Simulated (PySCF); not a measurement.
H$_{3}$F$_{2}$GaGe (SMILES [F][Ga]([F])[GeH3]), singlet, at a GFN2-xTB geometry (such geometries of metal compounds can be far from the true shape).

The PySCF input:
```python
from pyscf import gto, scf

mol = gto.M(
    atom='''
Ga    0.38946353   -0.43742440    0.56022894
F     2.10025903   -0.88970022    0.46200706
F    -0.35205624   -1.05384472    2.04683439
Ge   -0.77362742    0.86407436   -1.11143100
H    -1.62265813    1.90395735   -0.44023233
H     0.22636424    1.53159067   -2.00714691
H    -1.65482345   -0.03386708   -1.93349873
''',
    basis='def2-sv(p)',
    verbose=4,
    max_memory=1800,
)

mf = scf.RHF(mol)
mf = mf.density_fit(auxbasis='def2-universal-jkfit')
mf.kernel()
```

Problem. What is the computed total energy (DF-HF/def2-SV(P) run with PySCF)?

Solution. -4198.6502 Eh

Problem. Estimate the HOMO-LUMO gap that DF-HF/def2-SV(P) returns for this input.

Solution. 13.01 eV

Problem. Predict the number of basis functions from DF-HF/def2-SV(P).

Solution. 98
